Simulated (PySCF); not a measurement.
**SMILES CCC(=O)OC1CC1, C6H10O2**

Geometry:
```
atom   x (Å)   y (Å)   z (Å)
  C1  -3.159  -0.418   0.375
  C2  -1.963  -0.053  -0.495
  C3  -0.745   0.265   0.343
  O4  -0.765   0.711   1.460
  O5   0.375   0.000  -0.340
  C6   1.613   0.275   0.281
  C7   2.728   0.740  -0.600
  C8   2.749  -0.647  -0.027
  H9  -4.053  -0.521  -0.234
 H10  -2.980  -1.355   0.895
 H11  -3.323   0.357   1.119
 H12  -2.188   0.843  -1.079
 H13  -1.711  -0.853  -1.192
 H14   1.494   0.686   1.276
 H15   3.411   1.477  -0.208
 H16   2.514   0.843  -1.652
 H17   3.445  -0.878   0.764
 H18   2.549  -1.467  -0.699
```

Computed with PySCF, GIAO CAM-B3LYP/pcSseg-1 magnetisability, rotational g tensor and spin-rotation constants, non-relativistic, gas phase. Geometry: GFN2-xTB.

Task: Give the nuclear spin-rotation constants along the inertial axes (H = +C I·J) beside the isotropic shieldings.

Result: Rotational constants 6.1463, 0.9908, 0.9367 GHz. A star marks the isotopologue with that one atom substituted, in its own axes.
```
atom  isotope  Caa (kHz)  Cbb (kHz)  Ccc (kHz)  mean (kHz)  σ (ppm)
  H9       1H     -0.186     -0.066     -0.102      -0.118     30.9
 H10       1H     -0.653     -0.116      0.019      -0.250     30.8
 H11       1H     -0.567     -0.003     -0.087      -0.219     30.0
 H12       1H     -0.661     -0.109      0.028      -0.247     29.5
 H13       1H     -0.670      0.012     -0.083      -0.247     29.6
 H14       1H     -0.491      0.049     -0.094      -0.179     26.5
 H15       1H     -0.394     -0.068     -0.078      -0.180     31.2
 H16       1H     -0.659     -0.028     -0.072      -0.253     31.0
 H17       1H     -0.458     -0.074     -0.062      -0.198     31.1
 H18       1H     -0.661     -0.019     -0.080      -0.254     31.0
  C1     13C*      0.828      0.129      0.126       0.361    174.1
  C2     13C*      0.934      0.161      0.171       0.422    152.7
  C3     13C*      3.461      0.348      0.255       1.355      1.0
  O4     17O*     -3.314     -0.590     -0.044      -1.316    -85.6
  O5     17O*     -1.230     -0.313     -0.157      -0.567    119.5
  C6     13C*      1.188      0.184      0.180       0.517    136.0
  C7     13C*      0.720      0.086      0.165       0.323    178.3
```
For the geometry as given, no vibrational averaging.

Task: How do the rotational constants and the g tensor change when H9, H10, H11, H12, H13, H14, H15, H16, H17, H18 are replaced by deuterium?

Result: Constants 4.9118, 0.8369, 0.7978 GHz; g -0.0186, -0.0023, -0.0009, against -0.0233, -0.0027, -0.0010 before.

Timing: the PySCF run behind this (18 atoms in its input) took 46 s (wall time) on one thread of Arm Neoverse V1, with a peak memory of 1 GiB. The host was shared, so the time is rough.
